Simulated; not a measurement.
Species: Hs4+. Configuration: [Rn] 5f14 6d4.

All-electron calculation, Dirac Kohn-Sham, PBEsol, spin-unpolarised, spherical densities, finite nucleus; open shells fill j = l - 1/2 first; Fermi nuclear charge, rms radius 5.97 fm (estimated from 0.836 A^(1/3) + 0.57 fm). Program: a radial shooting solver on a logarithmic mesh with Libxc functionals.

Energy parts (hartree):
total: -42848.2180
kinetic: 58817.3231
electron-nucleus: -116345.9883
Hartree: 15322.0896
exchange-correlation: -641.6424

Orbitals (lengths in bohr, moments of r in powers of bohr; <r^-3> diverges for s and p1/2; r(max) is where P^2 peaks):
orbital  occ.  eigenvalue (hartree)    r(max)  <r^-3>
1s1/2       2             -6374.622  0.005813       -
2s1/2       2             -1273.514   0.03716       -
2p1/2       2             -1238.758   0.02482       -
2p3/2       4             -914.3590   0.03612   64330
3s1/2       2             -338.5444    0.1064       -
3p1/2       2             -321.7224   0.09711       -
3p3/2       4             -243.9600    0.1191   17170
3d3/2       4             -217.5192   0.09031    3104
3d5/2       6             -203.6203   0.09580    2132
4s1/2       2             -95.52392    0.2356       -
4p1/2       2             -87.40288    0.2300       -
4p3/2       4             -65.57996    0.2706    4941
4d3/2       4             -52.87283    0.2567   867.6
4d5/2       6             -49.21306    0.2674   575.5
4f5/2       6             -32.49227    0.2198   154.5
4f7/2       8             -31.43258    0.2244   140.9
5s1/2       2             -24.81192    0.4720       -
5p1/2       2             -21.26537    0.4777       -
5p3/2       4             -15.20492    0.5557    1363
5d3/2       4             -10.02809    0.5784   212.5
5d5/2       6              -9.15344    0.6013   137.8
5f5/2       6              -3.18416    0.6644   25.14
5f7/2       8              -3.01853    0.6781   22.40
6s1/2       2              -5.35032    0.9558       -
6p1/2       2              -4.15349     1.013       -
6p3/2       4              -3.01251     1.212   240.8
6d3/2       4              -1.66122     1.482   24.07
6d5/2       0              -1.56451     1.559   15.11
6f5/2       0              -0.64926     2.905  0.8582
6f7/2       0              -0.64368     2.952  0.8007
7s1/2       0              -1.54589     2.133       -
7p1/2       0              -1.24053     2.392       -
7p3/2       0              -1.03996     2.843   45.64

The highest occupied level is 6d3/2 at -45.204 eV. The density falls to 0.001 e/bohr^3 at r = 3.37 bohr. Summed over all electrons, <r^2> = 47.32 bohr^2, which gives a Langevin (diamagnetic) susceptibility term of -37.5 x 10^-6 cm^3/mol. The electron density at the nucleus is 2.456e+07 e/bohr^3.

Run time: the run behind this took 0.21 s of wall time on one thread (processor not recorded).
